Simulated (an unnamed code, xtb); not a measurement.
## Isomers of CH10O3Si3 in order of energy

3 gas-phase structures of CH10O3Si3, from a drawn sample of its isomers (lower ones may exist). Each was relaxed with GFN2-xTB; where two conformers were screened, the lower at r2SCAN-D4/def2-SVP is listed:

A. `CO[SiH2]O[SiH2]O[SiH3]`, a singlet
B. `C[Si](O)(O[SiH3])O[SiH3]`, a singlet
C. `CO[SiH](O[SiH3])O[SiH3]`, a singlet

Make a reasoned guess at their ranking by r2SCAN-D4/def2-SVP single-point energy.

Calculated order at r2SCAN-D4/def2-SVP: B (0.000), C (1.029), A (1.157) eV.

Energies above the lowest of each column, in eV; the last columns are at PBE-D3(BJ)/def2-SVP geometries and were run for some of them only (a dash: not run or not comparable):

```tsv
structure	GFN2-xTB	HF/STO-3G	r2SCAN-D4/def2-SVP	PBE-D3(BJ)/def2-SVP	CCSD(T)/def2-SVP + ΔMP2/def2-TZVPP
B	0.310	0.000	0.000	0.000	0.000
C	0.148	0.579	1.029	0.974	1.083
A	0.000	0.907	1.157	–	–
```

CCSD(T)/def2-SVP + ΔMP2/def2-TZVPP puts B lowest of those it was run on; GFN2-xTB picks A. Some further structures that were screened fall inside this span and aren't listed. Flexible structures stand in one conformer each, not always the lowest. Frequencies (GFN2-xTB) were run for B, C alone. The ΔMP2 step shifts differences by up to 0.153 eV, which makes them less sure. ΔMP2 is the change of the MP2 energy from the smaller to the larger basis.

Programs: unnamed code, xtb 6.7.1.

Wall time of the runs with 17 atoms in the input: unnamed code (12 runs), 0.24 s to 2.4 min each. They ran on 4 threads of Arm Neoverse V1. Each time covers all that its run computed. The hosts were shared, and the unnamed code was a development build.
